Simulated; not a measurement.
Problem. The mean radii <r> (bohr) of the occupied orbitals of an atom or ion are listed with their occupations. All-electron calculation, Dirac Kohn-Sham, PW91, spin-unpolarised, spherical densities, finite nucleus; Fermi nuclear charge, rms radius of each element as measured or else 0.836 A^(1/3) + 0.57 fm. Program: a radial shooting solver on a logarithmic mesh with Libxc functionals.

orbital  occ.      <r>
1s1/2       2  0.01261
2s1/2       2  0.05203
2p1/2       2  0.04176
2p3/2       4  0.05270
3s1/2       2   0.1358
3p1/2       2   0.1271
3p3/2       4   0.1466
3d3/2       4   0.1260
3d5/2       6   0.1317
4s1/2       2   0.2937
4p1/2       2   0.2909
4p3/2       4   0.3288
4d3/2       4   0.3234
4d5/2       6   0.3344
4f5/2       6   0.3190
4f7/2       8   0.3243
5s1/2       2   0.6021
5p1/2       2   0.6220
5p3/2       4   0.7024
5d3/2       4   0.7746
5d5/2       6   0.8026
6s1/2       2    1.334
6p1/2       2    1.489
6p3/2       4    1.750
5f5/2       6    1.211
5f7/2       3    1.256

Name the element and its charge. Open shells, if any, fill j = l - 1/2 first.

Solution. Z = 97, berkelium, charge +2: Bk2+ in [Rn] 5f9. The 1s radius gives Z: for a bare nucleus <r> = (2 gamma + 1)/(2Z) with gamma = sqrt(1 - (Z/c)^2), 0.01244 bohr for Z = 97, and screening makes it slightly larger (0.01261 here). The occupations add up to 95, and the charge is Z minus that.

Run time: the calculation behind this took 0.28 s on one thread (processor not recorded).
